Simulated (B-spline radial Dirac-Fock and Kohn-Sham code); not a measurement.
## Md⁺: non-radiative channels of the N4 vacancy

System: mendelevium as Md⁺ in the configuration [Rn] 5f13 6d1 (an excited configuration).

Input file task.json (cfg lists n, l and occupation; rrms is the nuclear radius in fm):

```json
{"items": [{
  "Z": 101,
  "q": 1,
  "cfg": [[1, 0, 2], [2, 0, 2], [2, 1, 6], [3, 0, 2], [3, 1, 6], [3, 2, 10], [4, 0, 2], [4, 1, 6], [4, 2, 10], [4, 3, 14], [5, 0, 2], [5, 1, 6], [5, 2, 10], [5, 3, 13], [6, 0, 2], [6, 1, 6], [6, 2, 1]],
  "A": 258,
  "rrms": 5.8921,
  "do": ["binding", "quiet", "decay"],
  "holes": ["K", "L1", "L2", "L3", "M1", "M2", "M3", "M4", "M5", "N1", "N2", "N3", "N4", "N5", "N6", "N7"]
}]}
```

Command: `python xray_run.py task.json out`

These are calculated numbers from a radial atomic solver; the model is independent-particle rates on relativistic LDA orbitals of the hole state (multipoles up to L = 3, Coulomb Auger matrix elements, transition energies from Dirac-Fock). Kinetic energies are configuration averages from the vacuum level; the two-hole energies are estimated from single-hole states.

```
transition  kinetic energy (eV)  width (meV)  share (%)
   N4-N7O1                    –         39.0        0.6
   N4-N5O6                38.68         48.3        0.8
   N4-N5O7                41.23         64.1        1.0
   N4-N6O2                    –          792       12.5
   N4-N7O2                    –         95.7        1.5
   N4-N6O3                    –          874       13.8
   N4-N7O3                    –         58.1        0.9
   N4-N6O4                    –          883       13.9
   N4-N6O5                    –          912       14.4
   N4-N7O4                    –          929       14.7
   N4-N7O5                    –         37.7        0.6
   N4-N6P1                    –          167        2.6
   N4-N6P2                    –          129        2.0
   N4-O1O4                446.3         82.0        1.3
   N4-N6P3                    –          111        1.8
   N4-N6O6                    –         85.5        1.3
   N4-N6O7                    –         81.0        1.3
   N4-O2O4                534.4         61.9        1.0
   N4-O1O6                603.2         23.0        0.4
   N4-O3O4                634.2          124        2.0
   N4-O4O4                761.6         83.4        1.3
   N4-O4O5                776.5          161        2.5
   N4-O4O6                919.0         82.6        1.3
   N4-O4O7                920.7          113        1.8
```

A dash stands for an energy that rests on an unreliable hole state.

Coster-Kronig rates are the weakest part of this model and often come out 1.5 to 2.5 times too large. The listed channels hold 95 % of the non-radiative rate. Summed by principal shells, of 6.33 eV in all: NNO 77.7 %, NOO 13.8 %, NNP 7.5 %, NOP 1.0 %.
